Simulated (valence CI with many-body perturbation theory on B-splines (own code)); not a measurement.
**Lv⁸³⁺: what the settings do**

Calculated by valence CI with perturbative core correlation (CI+MBPT): five valence electrons over a frozen Dirac-Fock core [Ar] 3d10, a basis of 6 s, 6 p, 5 d, 3 f, 1 g functions for each j, with the one-electron correlation potential Σ1, the two-electron term Σ2, the three-electron term Σ3, Breit, model QED; selected CI, second order for the rest, scaled by the run's own slope (own B-spline code, finite nucleus).

No measured spectrum was set against this ion. As an estimate, large intervals hold to a few tenths of a per cent, small ones and those within an open d or f shell to about a per cent. Among the levels kept, up to 470 cm⁻¹ of a level comes from second order outside the variational space, and about a tenth of that is noise between levels of different J, which matters for small intervals. The start configuration was taken from a lighter ion of the sequence.

The reference run has the lowest level (4s^2 4p1/2^2 4p3/2) J=3/2 and an ionisation energy of 7243.19 eV. Its largest variational space holds 10000 state functions.

Levels are named by their leading jj configuration (3d3/2^4 stands for four electrons in 3d with j = 3/2), which in mixed levels can hold well under half, so a name can repeat and another be missing. Letters in brackets count levels of one name in rising energy.

Changed runs:
A. orbitals per symmetry with explicit Σ2 and valence Breit (the others get mean screening factors) 5 → 2
B. highest l in the core sums 6 → 7; natural orbitals for correlation on → off
C. screening of Σ1 on → off
D. correlating orbitals by l 3 3 3 2 1 → 0 0 0 0 0 (bad on purpose)

Excitation energies of the reference run in cm⁻¹, and shifts in cm⁻¹:

```
                             Level  Reference      A      B      C      D
        (4s^2 4p1/2^2 4d3/2) J=3/2    2543850    -43   -118   -118   +364
        (4s^2 4p1/2^2 4d5/2) J=5/2    4292370   -2.3   -335    -11   +317
        (4s^2 4p1/2^2 4f5/2) J=5/2    6978530    -50   -538   +116  +1405
        (4s^2 4p1/2^2 4f7/2) J=7/2    7547030   -2.2   -692   +175  +1353
        (4s^2 4p1/2 4p3/2^2) J=3/2    9402980   +167  -1442   +347  -1724
        (4s^2 4p1/2 4p3/2^2) J=5/2    9474230   +123  -1290   +346  -1337
        (4s^2 4p1/2 4p3/2^2) J=1/2    9581160   +206  -1032   +346   -924
        (4s 4p1/2^2 4p3/2^2) J=5/2   11197900    +68  -1644   +241  -1857
        (4s 4p1/2^2 4p3/2^2) J=1/2   11428900   +156  -1218   +241  -1086
        (4s 4p1/2^2 4p3/2^2) J=3/2   11439700   +116  -1354   +240  -1274
(4s^2 4p1/2 4p3/2 4d3/2) J=5/2 [a]   11922200    +69  -1661   +228  -1582
(4s^2 4p1/2 4p3/2 4d3/2) J=3/2 [a]   11939700    +91  -1711   +228  -1658
            Ionisation energy (eV)    7243.19  +0.05  -0.38  +0.05  -0.58
```

Run times: 5 timed runs behind this took 21 to 36 s of wall time each (median 33 s), on one thread of Arm Neoverse V1. The hosts were shared with other jobs, which can slow a run.
